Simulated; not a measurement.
The numbers below are computed, except where a source is named.
Q: The mean radii <r> (bohr) of the occupied orbitals of an atom or ion are listed with their occupations. Level of theory: Dirac Kohn-Sham, HCTH/407, spin-unpolarised, spherical densities, finite nucleus; Fermi nuclear charge, rms radius of each element as measured or else 0.836 A^(1/3) + 0.57 fm (a radial shooting solver on a logarithmic mesh with Libxc functionals).

| orbital | occ. | <r> |
|---|---|---|
| 1s1/2 | 2 | 0.01000 |
| 2s1/2 | 2 | 0.04100 |
| 2p1/2 | 2 | 0.03187 |
| 2p3/2 | 4 | 0.04507 |
| 3s1/2 | 2 | 0.1085 |
| 3p1/2 | 2 | 0.1003 |
| 3p3/2 | 4 | 0.1238 |
| 3d3/2 | 4 | 0.1056 |
| 3d5/2 | 6 | 0.1120 |
| 4s1/2 | 2 | 0.2329 |
| 4p1/2 | 2 | 0.2283 |
| 4p3/2 | 4 | 0.2714 |
| 4d3/2 | 4 | 0.2628 |
| 4d5/2 | 6 | 0.2743 |
| 4f5/2 | 6 | 0.2536 |
| 4f7/2 | 8 | 0.2590 |
| 5s1/2 | 2 | 0.4618 |
| 5p1/2 | 2 | 0.4693 |
| 5p3/2 | 4 | 0.5547 |
| 5d3/2 | 4 | 0.5878 |
| 5d5/2 | 6 | 0.6136 |
| 6s1/2 | 2 | 0.9525 |
| 6p1/2 | 2 | 1.020 |
| 5f5/2 | 6 | 0.7205 |
| 5f7/2 | 8 | 0.7382 |
| 6p3/2 | 4 | 1.263 |
| 7s1/2 | 1 | 2.577 |
| 6d3/2 | 4 | 1.746 |
| 6d5/2 | 6 | 1.928 |

Name the element and its charge. Open shells, if any, fill j = l - 1/2 first.

A: Z = 111, roentgenium, charge 0: Rg in [Rn] 5f14 6d10 7s1. The 1s radius gives Z: for a bare nucleus <r> = (2 gamma + 1)/(2Z) with gamma = sqrt(1 - (Z/c)^2), 0.009788 bohr for Z = 111, and screening makes it slightly larger (0.01000 here). The occupations add up to 111, and the charge is Z minus that.

Cost: the run behind this took 0.26 s of wall time on one thread (processor not recorded).
